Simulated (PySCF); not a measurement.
CH3F2Ga, singlet, geometry from GFN2-xTB (such geometries of metal compounds can be far from the true shape).

The PySCF input:
```python
from pyscf import gto, scf, solvent

mol = gto.M(
    atom='''
Ga   -0.014165    0.009395   -0.010680
F    -1.590638   -0.719744   -0.242149
F     0.045749    1.571099   -0.802837
C     1.506782   -0.836218    1.023645
H     1.877832   -0.114101    1.747294
H     2.301201   -1.097239    0.327968
H     1.123387   -1.724797    1.518821
''',
    basis='6-31g',
    charge=0,
    spin=0,
    verbose=4,
)

mf = scf.RHF(mol)
mf.kernel()
```

Question: What does this run give for the Mulliken (on the basis functions themselves) charges in atom order, HOMO energy, HOMO-LUMO gap, dipole moment, total energy?

Answer: 
The Mulliken (on the basis functions themselves) charges in atom order is Ga1 1.44, F2 -0.62, F3 -0.62, C4 -0.83, H5 0.21, H6 0.21, H7 0.21, the HOMO energy is -12.66 eV and the HOMO-LUMO gap is 14.34 eV. The dipole moment is 4.17 D. The total energy comes out as -2161.4668 Eh.
